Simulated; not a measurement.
Reactions of `B[SiH2]B(C)[SiH3]`.

Calculated with an electronic-structure code (gas phase, PBE0-D4/def2-TZVP geometries, no zero-point term in ΔE). CCSD(T)/CBS adds triple-zeta CCSD(T) − MP2 to the extrapolated MP2 energy (def2 sets, frozen cores). This one scheme is used for every species. Functionals use def2-TZVPP. One conformer a species, not always the lowest. Close contacts that the SMILES don't draw, and that count in the energies: Cl···B 2.28 Å in `B[SiH2][SiH2]Cl`.

| reaction | CCSD(T)/CBS(def2) (kJ/mol) |
| --- | --- |
| `B[SiH2]B(C)[SiH3]` + `NC(N)O` → `B[SiH2]C(N)O` + `CB(N)[SiH3]` | -139 |
| `B[SiH2]B(C)[SiH3]` + `C=NC(=N)O` → `C=NB(C)[SiH3]` + `B[SiH2]C(=N)O` | -119 |
| `B[SiH2]B(C)[SiH3]` + `[CH3][Al]([CH3])[NH2]` → `B[NH][Al]([CH3])[CH3]` + `CB([SiH3])[SiH3]` | ? |
| `B[SiH2]B(C)[SiH3]` + `CBCF` → `B[SiH2]CF` + `CBB(C)[SiH3]` | ? |
| `B[SiH2]B(C)[SiH3]` + `CN[SiH2]Cl` → `B[SiH2][SiH2]Cl` + `CNB(C)[SiH3]` | -87 |
| `B[SiH2]B(C)[SiH3]` + NH₃ → `B[SiH2]N` + `CB[SiH3]` | -41 |
| `B[SiH2]B(C)[SiH3]` + CH₃SH → `B[SiH2]CS` + `CB[SiH3]` | ? |
| `B[SiH2]B(C)[SiH3]` + `BS` → `BSB` + `CB([SiH3])[SiH3]` | -81 |
| `B[SiH2]B(C)[SiH3]` + `BO[SiH3]` → `BO[SiH2]B` + `CB([SiH3])[SiH3]` | 12 |
| `B[SiH2]B(C)[SiH3]` + `OCO[SiH3]` → `BOCO[SiH3]` + `CB([SiH3])[SiH3]` | -161 |

Problem. Fill in the missing values. (An estimate is asked.)

Solution. The program gave: `B[SiH2]B(C)[SiH3]` + `[CH3][Al]([CH3])[NH2]` → `B[NH][Al]([CH3])[CH3]` + `CB([SiH3])[SiH3]`: -145.0 kJ/mol; `B[SiH2]B(C)[SiH3]` + `CBCF` → `B[SiH2]CF` + `CBB(C)[SiH3]`: +24.8 kJ/mol; `B[SiH2]B(C)[SiH3]` + CH₃SH → `B[SiH2]CS` + `CB[SiH3]`: +5.9 kJ/mol.

Largest T1 diagnostic: 0.015, for `C=NB(C)[SiH3]`.

Wall times of runs on species here (4 to 15 atoms): PBE0-D4/def2-TZVPP single point (27 runs), 0.35 to 6 s each on 2 to 4 threads, plus one NVIDIA H100 GPU for one of the runs; PBE0-D4/def2-TZVP vibrational analysis (21 runs), 7.5 s to 4.3 min each on 2 to 4 threads, plus one NVIDIA H100 GPU for one of the runs. They ran on various AMD EPYC, Arm Neoverse and Intel Xeon processors (where recorded). Some hosts and some GPUs were shared with other jobs. The program was a development build.
